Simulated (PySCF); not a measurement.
Species: [RuCp(CO)2(C2H2)]+, C9H7O2Ru (charge +1 and singlet state).
SMILES: `[O+]#[C-]->[Ru+2]12345(<-[C-]#[O+])(<-[CH]#[CH]->1)<-[cH]1[cH]->2[cH]->3[cH-]->4[cH]->51`

The closed-shell ground state was solved at several levels (PySCF, density fitting, gas phase). Geometry: PBE0-D3(BJ)/def2-SVP; no solvent, vibrations or thermal averaging. Atoms past krypton carry effective core potentials; spin–orbit coupling is left out.

```csv
level,basis functions,HOMO (eV),LUMO (eV),gap (eV)
PBE0/pcSseg-1 (def2-TZVP on Ru),262,-11.67,-5.68,5.99
wB97X-D/pcSseg-1 (def2-TZVP on Ru),262,-13.50,-3.88,9.62
```

Problem. Estimate the row for CAM-B3LYP/def2-SVPD, a basis of 316 functions; the other rows only guide the guess.

Solution. HOMO -13.00 eV, LUMO -4.47 eV, gap 8.53 eV.

Problem. Over all these levels, which gives the widest orbital gap and which the narrowest?

Solution. wB97X-D/pcSseg-1 (def2-TZVP on Ru) (range-separated hybrid) has the widest, 9.62 eV, and PBE0/pcSseg-1 (def2-TZVP on Ru) (global hybrid, 25 % exact exchange) the narrowest, 5.99 eV. The two share the basis. From the narrowest to the widest the HOMO moves by -1.83 eV and the LUMO by +1.80 eV.

Wall time of the runs with 19 atoms in the input: wB97X-D/pcSseg-1 Ru:def2-TZVP NMR shielding, 2.4 min; PBE0/pcSseg-1 Ru:def2-TZVP NMR shielding, 2.7 min; TDDFT CAM-B3LYP/def2-SVPD, 4.5 min. They ran on one thread of Intel Xeon at 2.7 GHz. The times give a sense of scale, and aren't a controlled comparison. The hosts were shared, so the times are rough.
